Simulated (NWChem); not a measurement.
System: AlH₅SO₃; SMILES of its parts S.[OH][Al]([OH])[OH]

NWChem input:

```
start job
memory heap 200 mb stack 900 mb global 1100 mb
geometry units angstroms noautoz
  Al    -0.119599    -0.573642    -0.029087
  O      1.196509    -0.722401     1.089471
  H      1.021322    -1.104124     1.963965
  O     -1.641917    -1.231082     0.447728
  H     -2.373204    -1.291339    -0.185489
  O      0.357280    -0.426777    -1.716683
  H      0.954468    -1.084094    -2.109340
  S     -0.155851     1.999342    -0.107420
  H      0.993154     1.826862     0.610280
  H      0.419832     1.460312    -1.249742
end
basis spherical
  * library pcseg-1
end
dft
  xc pbe0
  iterations 150
  mulliken
end
task dft energy
```

Coordinates come from a PBE-D3(BJ)/def2-SVP optimisation.

Question: What results follow from this input? (PBE0/pcseg-1.) Quantities: basis functions; energy (Ha); highest occupied level (eV); orbital gap (eV); dipole (D).

Answer: The number of basis functions is 103. The energy (Ha) is -868.90, the highest occupied level (eV) comes out as -8.34 and the orbital gap (eV) is 8.29. The dipole (D) is 1.07.
